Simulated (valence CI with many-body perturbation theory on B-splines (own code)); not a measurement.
Results of a calculation; reference values are marked as such.
Mt⁶⁹⁺: what the settings do

Level of theory: configuration interaction combined with many-body perturbation theory (CI+MBPT): four valence electrons over a frozen Dirac-Fock core [Kr], radial functions for each j: 6 s, 6 p, 5 d, 5 f, 1 g, with the one-electron correlation potential Σ1 (screened to all orders), the two-electron term Σ2, the three-electron term Σ3, Breit, model QED; selected single and double excitations, second order for the rest, scaled by the run's own slope (own B-spline code, finite nucleus).

The last digits are not significant, and no measured levels were compared; by estimate large intervals hold to a few tenths of a per cent, small ones and those within an open d or f shell to about a per cent. The list stops below the first excitations out of the core. Only levels of the ground parity were solved; by the run's estimate the other parity begins above the list, which can be wrong where configurations are misplaced.

The reference run has the lowest level (4d3/2^4) J=0 and an ionisation energy of 5162.78 eV. Its largest variational space holds 7070 state functions.

Levels are named by their leading jj configuration (3d3/2^4 stands for four electrons in 3d with j = 3/2), which in mixed levels can hold well under half, so a name can repeat and another be missing.

Changed runs:
A. factor on the speed of light 1 → 10; QED terms on → off
B. size limit of the variational space 10000 → 6000; natural orbitals for correlation on → off
C. size limit of the variational space 10000 → 3000
D. size limit of the variational space 10000 → 300; second order for the rest on → off (bad on purpose)

Excitation energies of the reference run in cm⁻¹, and shifts in cm⁻¹:

```json
{"Level": "(4d3/2^3 4d5/2) J=1", "Reference": "1064990", "B": "-531", "C": "-0.8", "D": "+1254"}
{"Level": "(4d3/2^3 4d5/2) J=4", "Reference": "1133140", "B": "-351", "C": "-3.3", "D": "+2006"}
{"Level": "(4d3/2^3 4d5/2) J=2", "Reference": "1155460", "B": "-103", "C": "-3.0", "D": "+2122"}
{"Level": "(4d3/2^3 4d5/2) J=3", "Reference": "1170360", "B": "-107", "C": "-3.6", "D": "+2153"}
{"Level": "Ionisation energy (eV)", "Reference": "5162.78", "B": "-0.20", "C": "0", "D": "+0.037"}
```

Run A ends with another lowest level, (4d3/2^2 4d5/2^2) J=0, and an ionisation energy of 5033.27 eV.

Timing: 5 timed runs behind this took 31 to 35 s of wall time each (median 34 s), on one thread of Arm Neoverse V1. The hosts were shared with other jobs.
